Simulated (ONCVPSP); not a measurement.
# Reading a pseudo-wave (Ac)

Columns: radius, all-electron u(r) and pseudo u(r) of the 6s shell (level -40.65 eV) of actinium in the configuration [Xe] 4f14 5d10 6s2 6p6 6d1 7s2; PBEsol, scalar-relativistic, ONCV scheme, ONCVPSP 4.0.1.

| r (bohr) | all-electron | pseudo |
| --- | --- | --- |
| 0.200 | 0.1781 | 0.1539 |
| 0.400 | -0.0956 | 0.3095 |
| 0.600 | -0.5239 | 0.4639 |
| 0.800 | -0.1043 | 0.6081 |
| 1.000 | 0.4583 | 0.7277 |
| 1.200 | 0.8180 | 0.8077 |
| 1.400 | 0.9514 | 0.8380 |
| 1.600 | 0.9307 | 0.8166 |
| 1.800 | 0.8287 | 0.7508 |
| 2.000 | 0.6959 | 0.6548 |
| 2.200 | 0.5619 | 0.5451 |
| 2.400 | 0.4414 | 0.4365 |
| 2.600 | 0.3399 | 0.3391 |
| 2.800 | 0.2579 | 0.2579 |
| 3.000 | 0.1936 | 0.1936 |
| 3.200 | 0.1441 | 0.1441 |
| 3.400 | 0.1066 | 0.1065 |
| 3.600 | 0.0784 | 0.0784 |
| 3.800 | 0.0574 | 0.0574 |
| 4.000 | 0.0419 | 0.0419 |
| 4.200 | 0.0305 | 0.0305 |
| 4.400 | 0.0222 | 0.0222 |
| 4.600 | 0.0161 | 0.0161 |
| 4.800 | 0.0116 | 0.0116 |
| 5.000 | 0.0084 | 0.0084 |
| 5.200 | 0.0060 | 0.0060 |

Problem. How many radial nodes do the two functions have?

Solution. The all-electron 6s function has n − l − 1 = 5 (the table is too coarse to show those close to the nucleus); the pseudo-wave has 0, since the states of the same l below it are removed with the core.

Problem. At about which radius was the pseudo-wave matched?

Solution. 2.95 bohr, where the columns begin to agree (steps of 0.20 bohr).

Problem. Where does each function peak?

Solution. Outermost all-electron maximum near 1.40 bohr, pseudo maximum near 1.40 bohr (to the table’s step).

Problem. Is the pseudo-wave norm-conserving?

Solution. Yes: the ONCV scheme keeps the norm inside the radius equal to the all-electron one, which fixes the energy derivative of the logarithmic derivative at the level.

Timing: the ONCVPSP run behind this took 8.6 s (wall time) on one thread (processor not recorded).
